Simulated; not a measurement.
Basis-set extrapolation for CH9BSi2 (`B[SiH](C)[SiH3]`) (PBE0-D4/def2-TZVP geometry, frozen core, the Gaussian-basis code of the program). Multiplicity 1, RHF reference.

|  | def2-TZVPP | def2-QZVPP |
| --- | --- | --- |
| HF | -645.669281 | -645.690264 |
| MP2 correlation | -0.535438 | -0.571162 |
| CCSD(T) correlation | -0.628701 | not run |

Energies in hartree. Use E(X) = E(∞) + A·exp(−7.88·√X) for Hartree–Fock and E(X) = E(∞) + B·X^(−2.97) for correlation, with X = 3 and 4, and add CCSD(T) minus MP2 of the smaller set to the MP2 limit.

What is the CCSD(T) energy at the basis-set limit?

HF limit: -645.690264 + (-0.020983) × 0.13774 = -645.69315. MP2 limit: -0.571162 + (-0.035724) × 0.74074 = -0.59762. Higher-order term: -0.628701 − (-0.535438) = -0.09326. Total: -646.38403 hartree, 54.0 kcal/mol below CCSD(T)/def2-TZVPP.

Wall-clock times of runs on this molecule (13 atoms): PBE0-D4/def2-TZVPP single point, 3.3 s; PBE0-D4/def2-TZVP vibrational analysis, 2.6 min. They ran on 4 threads of Arm Neoverse V1. The hosts were shared, and the program was a development build.
